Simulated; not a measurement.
`C[Si]1(Cl)CC1`, relaxed with RKS PBE-D4/def2-SVP in the Gaussian-basis code of the program from a rough embedded geometry. The force threshold is 0.03 eV/Å; the program also tests the step.

Charge 0, multiplicity 1.

Start:

```xyz
12

C     0.677    1.211   -1.151
Si   -0.564    0.261   -0.304
Cl   -2.218    1.262    0.185
C     0.016   -0.587    1.318
C    -0.458   -1.488    0.199
H     1.189    1.952   -0.464
H     0.342    1.723   -2.005
H     1.530    0.540   -1.436
H     1.152   -0.460    1.427
H    -0.530   -0.373    2.154
H     0.265   -2.072   -0.335
H    -1.401   -1.970    0.411
```

| step | energy (eV) | largest force (eV/Å) | largest move (Å) |
| --- | --- | --- | --- |
| 1 | -23603.1091 | 4.991 | 0.000 |
| 2 | -23603.7802 | 1.259 | 0.197 |
| 3 | -23603.9202 | 0.804 | 0.200 |
| 4 | -23603.9532 | 0.348 | 0.148 |
| 5 | -23603.9690 | 0.088 | 0.086 |
| 6 | -23603.9725 | 0.102 | 0.119 |
| 7 | -23603.9731 | 0.065 | 0.022 |
| 8 | -23603.9736 | 0.006 | 0.008 |

End:

```xyz
12

C     0.739    1.284   -1.197
Si   -0.451    0.406   -0.051
Cl   -2.255    1.434    0.134
C     0.089   -0.634    1.388
C    -0.491   -1.437    0.166
H     0.972    2.301   -0.822
H     0.311    1.377   -2.215
H     1.682    0.704   -1.260
H     1.164   -0.770    1.604
H    -0.523   -0.647    2.306
H     0.220   -2.076   -0.388
H    -1.457   -1.943    0.336
```

Run time 9.5 s (4 threads of an Arm Neoverse V2 on a shared host); peak host memory 0.16 GiB.
